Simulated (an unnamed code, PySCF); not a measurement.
Er(NCS)3 in two programs

Er(NCS)3 (singlet in the valence; each metal's 4f electrons, 11 of them, lie in its core potential, out of spins and levels), relaxed with PySCF 2.14.0, RKS r2SCAN, Er lcecp-1-SVP with ECP57, N def2-SVP, C def2-SVP, S def2-SVP; non-relativistic Hamiltonian with scalar-relativistic core potentials where named; density fitting; no spin-orbit coupling:

```xyz
10

Er    0.0000    0.0000    0.0000
N     2.1843    0.0000    0.0000
C     3.3976    0.0000    0.0000
S     4.9820    0.0000    0.0000
N    -1.0922    1.8917    0.0000
C    -1.6988    2.9424    0.0000
S    -2.4910    4.3145    0.0000
N    -1.0922   -1.8917    0.0000
C    -1.6988   -2.9424    0.0000
S    -2.4910   -4.3146    0.0000
```

There the HOMO–LUMO gap is 3.20 eV. The 4f levels lie in the core potential and are missing.

The same geometry by the unnamed code (PBE, PAW with the 4f shell of lanthanides and the 5f shell of actinides in the valence, a periodic box with 9 Å of vacuum; gaps over both spins; site moments in spheres, but by Gaussian weights under spin-orbit coupling, so that the two can't be compared; unpaired electrons at the start: 3, along z under spin-orbit coupling; the open shells may stand above their lowest state):

```csv
spin-orbit coupling,U on f (eV),gap (eV),spin moment on Er1 (μB),orbital moment of its f shell (μB),largest force component (eV/Å)
without,0,0.49,2.65,–,0.58
with,0,0.51,2.29,2.29,0.56
without,5,0.91,2.87,–,0.26
```

Question: What does the run with spin-orbit coupling and with U = 5 eV give?

Answer: gap (eV): 0.83, spin moment on Er1 (μB): 2.50, orbital moment of its f shell (μB): 2.46, largest force component (eV/Å): 0.24. It took 9.5 min on 4 threads of Arm Neoverse V1, with other jobs on the host, peak memory 5.4 GiB.

Semilocal functionals tend to give orbital moments well under those of Hund's rules.

Without U the plane-wave gap ends on 4f levels, which the Gaussian run lacks; U moves filled and empty 4f levels apart, though the lowest empty ones can remain 4f.

The spin-orbit runs use fully relativistic datasets of their own, so changes of a few hundredths of an eV needn't come from the coupling.

No frequency check is given that shows the relaxed geometry to be a minimum. An lcecp potential fixes the number of 4f electrons, so in runs with it no electron can move into or out of that shell.
